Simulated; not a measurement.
Values are calculated unless marked as measured or tabulated.
Kinetic energies: the exact non-interacting value of the Kohn-Sham orbitals and orbital-free approximations, as 100 (|E| - |E exact|)/|E exact|, negative where the magnitude is too small. Species: Li2+ 1s1; Re [Xe] 4f14 5d5 6s2; Cs45+ [Ne]; Mc [Rn] 5f14 6d10 7s2 7p3; S4+ [Ne] 3s2. Code: a radial shooting solver on a logarithmic mesh with Libxc functionals. Model: non-relativistic Kohn-Sham, PBE, spin-polarised, spherical densities, point nucleus. Every spin shell is full or empty, so the densities are truly spherical. Functionals are evaluated on that one density, not self-consistently.

functional          Li2+       Re    Cs45+       Mc      S4+
exact (hartree)  4.48115  15784.2  5582.24  43582.6  393.280
Thomas-Fermi       -8.48    -4.75    -5.98    -4.10    -7.33
von Weizsacker     0.00   -63.79   -44.36   -68.68   -38.33
TF + vW           +91.52   +31.46   +49.66   +27.22   +54.34
TF + vW/5         +11.52    +2.49    +5.15    +2.16    +5.01
LC94               +2.14    -0.01    +0.84    +0.04    +0.21
revAPBEK           +2.89    +0.16    +1.21    +0.16    +0.70
Perdew 92          +2.65    -0.72    +0.21    -0.62    -0.46
Pearson            -2.43    -0.89    -0.72    -0.74    -1.58
LKT               +62.41   +16.29   +28.64   +13.89   +31.28
PG1               +55.06   +12.70   +23.45   +10.79   +25.39
Ernzerhof          +6.49    -0.51    +1.01    -0.45    +0.18

Time and hardware: 5 timed runs behind this took 0.1 to 0.54 s of wall time each (median 0.17 s), on one thread (processor not recorded).
